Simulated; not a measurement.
Reactions of BClGeH4 (`[BH2][GeH2][Cl]`).

Computed with an electronic-structure code on PBE0-D4/def2-TZVP structures; ΔE is electronic, products minus reactants. CCSD(T)/CBS is the MP2 limit (def2-TZVPP, def2-QZVPP) plus CCSD(T) − MP2 in def2-TZVPP, frozen cores. This one scheme is used for every species. Functionals use def2-TZVPP. For Ge, Se outer-core shells are correlated without core-valence functions, which leaves a few kJ/mol of doubt a bond. Scalar relativity is left out up to krypton. One conformer a species, not always the lowest.

| reaction | CCSD(T)/CBS(def2) (kJ/mol) |
| --- | --- |
| `[BH2][GeH2][Cl]` + `COC(C)(C)C` → `C[O][GeH2][Cl]` + `BC(C)(C)C` | ? |
| `[BH2][GeH2][Cl]` + `C[Se]B[SiH3]` → `[SiH3][BH][GeH2][Cl]` + `B[Se]C` | ? |
| `[BH2][GeH2][Cl]` + H–F → `[F][GeH2][Cl]` + BH₃ | -58 |
| `[BH2][GeH2][Cl]` + `F[SiH2]O[SiH2]Cl` → `Cl[SiH2][O][GeH2][Cl]` + `B[SiH2]F` | ? |
| `[BH2][GeH2][Cl]` + `C#CN(C)CN` → `BN(C)CN` + `C#[C][GeH2][Cl]` | -219 |
| `[BH2][GeH2][Cl]` + CH₃SH → `BSC` + `[Cl][GeH3]` | -115 |
| `[BH2][GeH2][Cl]` + `F[Si](F)(Cl)N[SiH2]Cl` → `F[Si](F)(Cl)[NH][GeH2][Cl]` + `B[SiH2]Cl` | 57 |
| `[BH2][GeH2][Cl]` + `CO[SiH2][AlH2]` → `BCO[SiH2][AlH2]` + `[Cl][GeH3]` | -1 |
| `[BH2][GeH2][Cl]` + `C[SiH2]BO` → `BC[SiH2]BO` + `[Cl][GeH3]` | -29 |
| `[BH2][GeH2][Cl]` + `S[SiH2]Cl` → `Cl[SiH2][S][GeH2][Cl]` + BH₃ | -60 |

Q: Fill in the missing values. (Best estimate.)

A: The calculation gave: `[BH2][GeH2][Cl]` + `COC(C)(C)C` → `C[O][GeH2][Cl]` + `BC(C)(C)C`: -79.7 kJ/mol; `[BH2][GeH2][Cl]` + `C[Se]B[SiH3]` → `[SiH3][BH][GeH2][Cl]` + `B[Se]C`: +2.4 kJ/mol; `[BH2][GeH2][Cl]` + `F[SiH2]O[SiH2]Cl` → `Cl[SiH2][O][GeH2][Cl]` + `B[SiH2]F`: +96.2 kJ/mol.

Largest T1 diagnostic: 0.014, for `BSC`.

Wall times of runs on species here (2 to 18 atoms): PBE0-D4/def2-TZVPP single point (28 runs), 0.15 to 15 s each on 2 to 4 threads, plus one NVIDIA H100 GPU for 4 of the runs; PBE0-D4/def2-TZVP vibrational analysis (20 runs), 1.2 s to 6.1 min each on 2 to 4 threads, plus one NVIDIA H100 GPU for one of the runs. They ran on various AMD EPYC, Arm Neoverse and Intel Xeon processors (where recorded). Some hosts and some GPUs were shared, and the program was a development build.
